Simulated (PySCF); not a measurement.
r2SCAN on Rn²⁺ (radon, charge +2)

Configuration: [Xe] 4f14 5d10 6s1 6p5, high-spin 3P determinant (an excited configuration). Computed with PySCF 2.14 in aug-cc-pwCVTZ-PP with ECP60MDF (8s7p6d4f1g, 96 functions), with a scalar-relativistic core potential.

```json
{
  "Total energy": "-287.0865 hartree",
  "One-electron energy": "-479.6852 hartree",
  "Hartree (Coulomb) energy": "212.7181 hartree",
  "Exchange-correlation energy": "-20.1194 hartree",
  "⟨S²⟩": "2.0081",
  "⟨L²⟩": "2.030",
  "Sum of ⟨r⟩": "30.68 bohr",
  "Sum of ⟨r²⟩": "50.90 bohr²",
  "Traceless quadrupole moment −½Σ⟨3z² − r²⟩ along its main axis": "1.96 e·bohr²",
  "Time after the integrals": "about 6 core-seconds"
}
```

```
shell  electrons  mean orbital energy (eV)  spread (eV)  rms radius, mean of both spins (bohr)
 5s α          1                   -224.77            0                                  0.826
 5s β          1                   -224.28            0                                  0.826
 5p α          3                   -153.52        0.639                                  0.930
 5p β          3                   -153.15        0.441                                  0.930
 5d α          5                   -68.860        0.781                                   1.15
 5d β          5                   -68.217        0.441                                   1.15
 6s α          1                   -43.080            0                                   1.91
 6p α          3                   -26.965        1.445                                   2.35
 6p β          2                   -25.105            0                                   2.35
```

Energies and moments cover only the electrons outside the core potential. Spin-orbit coupling, absent here, splits the open shell strongly.
